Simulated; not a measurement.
Species: Ra II. Configuration: [Hg] 6p5.75 7s1 6d0.25 (fractional occupations, a model configuration).

Method: scalar-relativistic Kohn-Sham, Wu-Cohen GGA, spin-unpolarised, spherical densities, point nucleus; computed with a radial shooting solver on a logarithmic mesh with Libxc functionals.

Energy parts (Ry):
total: -49944.8895
kinetic: 57787.7608
electron-nucleus: -125626.2004
Hartree: 18762.6765
exchange-correlation: -869.1263

Orbitals (lengths in bohr, moments of r in powers of bohr):
orbital  occ.  eigenvalue (Ry)       <r^4>      <r^2>   <1/r>
1s          2        -7661.691   2.466e-07  0.0002958   113.8
2s          2        -1408.407  0.00003453   0.004447   26.77
2p          6        -1186.307  0.00003024   0.003896   22.83
3s          2        -349.7142    0.001225    0.02851   9.894
3p          6        -287.3521    0.001420    0.03013   8.773
3d         10        -229.6421    0.001092    0.02502   8.180
4s          2        -86.15074     0.02548     0.1333   4.297
4p          6        -65.75520     0.03487     0.1544   3.815
4d         10        -44.01424     0.04483     0.1700   3.443
4f         14        -20.51546     0.05760     0.1772   3.086
5s          2        -18.30306      0.5040     0.5977   1.894
5p          6        -12.21123      0.8441     0.7650   1.634
5d         10         -5.56403       1.972      1.129   1.322
6s          2         -3.04045       14.00      3.110  0.7824
6p       5.75         -1.67383       35.27      4.837  0.6184
7s          1         -0.57948       579.3      19.89  0.2977
6d       0.25         -0.47111       335.5      13.99  0.3648
7p          0         -0.34398        1826      35.27  0.2219

The highest occupied level is 6d at -6.410 eV. The density falls to 0.001 e/bohr^3 at r = 4.84 bohr. Summed over all electrons, <r^2> = 80.39 bohr^2, which gives a Langevin (diamagnetic) susceptibility term of -63.7 x 10^-6 cm^3/mol.

Run time: the run behind this needed 0.19 s on one thread (processor not recorded).
